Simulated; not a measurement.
Reactions of BH7OSi2 (`[SiH3]BO[SiH3]`).

Isolated molecules relaxed with PBE0-D4/def2-TZVP; ΔE leaves out vibrations. CCSD(T)/CBS is the MP2 limit (def2-TZVPP, def2-QZVPP) plus CCSD(T) − MP2 in def2-TZVPP, frozen cores. This one scheme is used for every species, atoms too. Open shells (•) are unrestricted, without spin–orbit coupling. Spin–orbit coupling would lower the free atoms: a little for B, O, Si. Bonds to Ga, Ge are less sure, by a few kJ/mol each and by 10 to 20 or more in all where they break to atoms, as the def2 sets lack core-valence functions. Scalar relativity is left out up to krypton. One conformer a species, not always the lowest.

Order these by ΔE at CCSD(T)/CBS, lowest first. (Estimate.)
A. `[SiH3]BO[SiH3]` + `[OH][GaH][F]` → `[F][GaH][O][SiH3]` + `OB[SiH3]`
B. `[SiH3]BO[SiH3]` + H–F → `FB[SiH3]` + `O[SiH3]`
C. `[SiH3]BO[SiH3]` → `BO[SiH3]` + `[SiH2]`
D. `[SiH3]BO[SiH3]` → B• + 7 H• + O• + 2 Si•
E. `[SiH3]BO[SiH3]` + `CCBS` → `CCBS[SiH3]` + `OB[SiH3]`
F. `[SiH3]BO[SiH3]` + `C[O][GeH]([OH])[Cl]` → `C[O][GeH]([Cl])[O][SiH3]` + `BO[SiH3]`

F (-1.30 eV), A (-0.23 eV), B (+0.04 eV), E (+0.31 eV), C (+2.21 eV), D (+37.75 eV).

Largest T1 diagnostic: 0.015, for `[OH][GaH][F]`.

Wall-clock times of runs on species here: PBE0-D4/def2-TZVP vibrational analysis (12 runs), 0.9 s to 4.3 min each. They ran on 2 to 4 threads of various AMD EPYC, Arm Neoverse and Intel Xeon processors (where recorded), plus one NVIDIA H100 GPU for one of the runs. Some shared hosts and GPUs; development build.
